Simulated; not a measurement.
Species: C₄H₉Cl, charge 0, singlet. C4H9Cl (2-chloro-2-methylpropane, SMILES CC(C)(C)Cl).
B3LYP-D3(BJ)/def2-TZVP minimum from the program:
```xyz
14

C     -0.3608     1.4672    -0.7010
C     -0.0349     0.0203    -0.3629
C      1.2930    -0.4134    -0.9652
C     -1.1653    -0.9184    -0.7569
Cl     0.1419    -0.0824     1.4745
H     -0.4734     1.5687    -1.7836
H     -1.2909     1.7791    -0.2270
H      0.4361     2.1339    -0.3733
H      2.1016     0.2401    -0.6393
H      1.5364    -1.4359    -0.6786
H      1.2279    -0.3658    -2.0554
H     -1.3009    -0.8854    -1.8412
H     -2.1010    -0.6234    -0.2833
H     -0.9391    -1.9445    -0.4689
```
Charge 0, spin multiplicity 1.

Wanted: enthalpy of formation at 298 K (by atomisation, with harmonic B3LYP-D3(BJ) thermal terms and the atoms' measured values of the G2/97 table; no spin-orbit terms), in kcal/mol. UHF or UKS for unpaired electrons; spin-orbit terms are left out. CBS(X,Y): correlation extrapolated as X^-3, Hartree-Fock from the larger set. The functionals are non-relativistic, so their misses hold any scalar relativity. '+ core + X2C': CCSD(T) terms for core correlation (cc-pwCVTZ, 1s frozen past Ne) and scalar relativity (cc-pVTZ-DK).

Measured: -43.5 kcal/mol, -182.2 kJ/mol (CRC Handbook, as tabulated in the package chemicals); atomic spin-orbit terms, which the calculations lack, would raise the computed values.

Task: What does PBE/def2-TZVPD give here, and how do the other levels compare?

Result: PBE gives -56.8 kcal/mol, 13.3 kcal/mol below it. Errors of the others: r2SCAN/def2-TZVPD 0.6; PBE0/def2-TZVPD -0.8; wB97M-V/def2-TZVPD -1.0; CCSD(T)/CBS(cc-pV(T+d)Z,cc-pV(Q+d)Z) + core + X2C -2.4 kcal/mol. Nearer than PBE: r2SCAN/def2-TZVPD, PBE0/def2-TZVPD, wB97M-V/def2-TZVPD, CCSD(T)/CBS(cc-pV(T+d)Z,cc-pV(Q+d)Z) + core + X2C.
